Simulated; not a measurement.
The numbers below are computed, except where a source is named.
Th6+, configuration [Hg] 6p4. Code: a radial shooting solver on a logarithmic mesh with Libxc functionals. Model: scalar-relativistic Kohn-Sham, SCAN, spin-polarised, spherical densities, finite nucleus; open shells are filled with parallel spins first (spin-orbit coupling, left out, can overturn this in heavy ions); meta-GGA in the generalised Kohn-Sham scheme; Fermi nuclear charge, rms radius 5.7848 fm.

Radial electron density D(r) = 4 pi r^2 rho(r):

```
   r/bohr * D(r) (the largest magnitude, 171, reaches the edge; | marks zero)
 0.002753 |                    *
 0.003701 |                           *
 0.004936 |                                 *
 0.006637 |                                       *
 0.008852 |                                         *
  0.01181 |                                       *
  0.01587 |                                    *
  0.02117 |                                     *
  0.02846 |                                             *
  0.03796 |                                                      *
  0.05063 |                                                      *
  0.06808 |                                             *
   0.0908 |                                              *
   0.1221 |                                                     *
   0.1628 |                                          *
   0.2172 |                               *
    0.292 |                                     *
   0.3894 |                             *
   0.5236 |              *
   0.6983 |           *
   0.9388 |       *
    1.252 |   *
     1.67 | *
    2.245 |*
    2.995 *
    4.026 *
```

D(r) has 4 maxima, at r = 0.00892, 0.0435, 0.122, 0.304 bohr, and minima at 0.0179, 0.0774, 0.215 bohr, inside which lie 1.85, 10.89, 30.02 electrons.

The calculation behind this needed 0.45 s of wall time on one thread (processor not recorded).
